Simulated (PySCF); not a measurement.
C3H5GeNO. Atoms are numbered in the order given.

```xyz
11

C     -2.4025    -0.5444    -0.2210
C     -1.7131     0.5867    -0.0402
Ge     0.1751     0.5073     0.2945
N      1.3945     0.1584    -1.1001
C      1.4474    -1.0290    -0.6148
O      0.6905    -1.3054     0.4667
H     -1.9105    -1.5226    -0.1906
H     -3.4834    -0.5376    -0.3987
H     -2.2224     1.5569    -0.0612
H      0.6727     1.3796     1.4564
H      2.0635    -1.8555    -1.0062
```

Geometry optimised at PBE0-D3(BJ)/def2-SVP. The structure was generated by enumeration; whether it is a known compound was not checked. The values are those of a single conformer.

Level of theory: PySCF with PBE/def2-TZVP.

ESP charges are fitted to the potential on shells at 1.4 to 2.0 van der Waals radii. Atomic charges (e):

| atom | Löwdin | meta-Löwdin | ESP fit | Mulliken | IAO |
|---|---|---|---|---|---|
| C1 | -0.19 | -0.20 | -0.26 | -0.21 | -0.26 |
| C2 | -0.35 | -0.32 | -0.34 | -0.23 | [?] |
| Ge3 | 0.55 | 0.90 | 0.87 | 0.50 | 1.03 |
| N4 | -0.09 | -0.51 | -0.69 | -0.34 | -0.57 |
| C5 | -0.46 | 0.18 | 0.45 | 0.13 | [?] |
| O6 | 0.05 | -0.53 | -0.51 | -0.37 | -0.56 |
| H7 | 0.13 | 0.14 | 0.17 | 0.14 | [?] |
| H8 | 0.13 | 0.13 | 0.16 | 0.13 | [?] |
| H9 | 0.14 | 0.14 | 0.17 | 0.13 | [?] |
| H10 | -0.04 | -0.05 | -0.10 | 0.02 | [?] |
| H11 | 0.12 | 0.12 | 0.08 | 0.10 | 0.16 |

Problem. Complete the blanks. (An estimate is asked for; the answer gives what the named calculation found.)

Solution. 
- C2, IAO: -0.40
- C5, IAO: 0.18
- H7, IAO: 0.16
- H8, IAO: 0.16
- H9, IAO: 0.17
- H10, IAO: -0.07
